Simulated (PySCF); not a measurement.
PySCF input:

```python
from pyscf import gto, scf, dft

mol = gto.M(
    atom='''
    B    -0.66503886    0.05057511   -0.01894431
    N     0.70388039    0.07004987    0.02414072
    H    -1.37605239   -0.96558513   -0.07461875
    H    -1.30721419    1.10293443   -0.00402462
    H     1.08129813   -0.88057398    0.00437982
    ''',
    basis='def2-tzvpd',
    charge=-1,
    spin=0,
    verbose=4,
)

mf = dft.RKS(mol, xc='mn15').density_fit(auxbasis='def2-universal-jkfit')
mf.grids.level = 4
mf.conv_tol = 1e-9
mf.max_cycle = 100
mf.max_memory = 1500
mf.kernel()
if not mf.converged:
    mf = mf.newton()
    mf.kernel(mf.make_rdm1())
mf.analyze()
```

Predict the final energy.

-81.35424 Eh (MN15/def2-TZVPD).

It need not be the lowest isomer of its formula. Whether it binds its extra electron was not tested at this geometry.
